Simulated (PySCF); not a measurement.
Molecule: SMILES [SiH2](OC)F, CH₅FOSi.

Atom-mapped SMILES (the numbers label the heavy atoms): `[CH3:1][O:2][SiH2:3][F:4]`. Each H is labelled by its parent atom.

Spin–spin couplings on one PBE0-D3(BJ)/def2-SVP geometry, PySCF 2.14.0 with density-fitted response routines, gas phase, non-relativistic, equivalent pairs averaged; isotopes ²⁹Si, ¹H, ¹⁹F, ¹³C, ¹⁷O; basis pcJ-1.

Question: How do the couplings (Hz) change with the functional? Times are CPU seconds on shared hosts with different chips, so compare them loosely.

Answer: 
```tsv
functional	functions	¹J(Si3,H(Si3))	¹J(Si3,F4)	¹J(C1,H(C1))	¹J(O2,Si3)	²J(F4,H(Si3))	²J(H(Si3),H(Si3))	²J(H(C1),H(C1))	core-s
HF	162	-318.2	208.7	180.5	3.7	81.3	34.1	-25.1	12
LDA	162	-238.1	487.4	112.2	-47.7	44.0	26.8	-7.0	8.5
PBE	162	-258.9	480.7	135.3	-44.5	50.7	31.0	-9.8	17
KT2	162	-291.7	465.0	143.1	-45.0	52.3	41.2	-13.8	18
B3LYP	162	-287.5	430.9	148.5	-35.7	59.6	35.9	-11.3	21
PBE0	162	-267.4	412.0	140.3	-33.2	56.5	30.6	-11.9	24
B97-2	162	-277.2	399.8	134.8	-28.4	53.3	29.6	-10.1	23
BHandHLYP	162	-300.5	350.4	160.2	-22.4	69.4	37.1	-14.3	26
CAM-B3LYP	162	-284.6	404.8	146.0	-31.6	60.2	36.2	-11.8	31
```

Hardware for the timed runs behind this: one thread of Arm Neoverse V1 or Arm Neoverse V2. The machines were shared with other jobs.
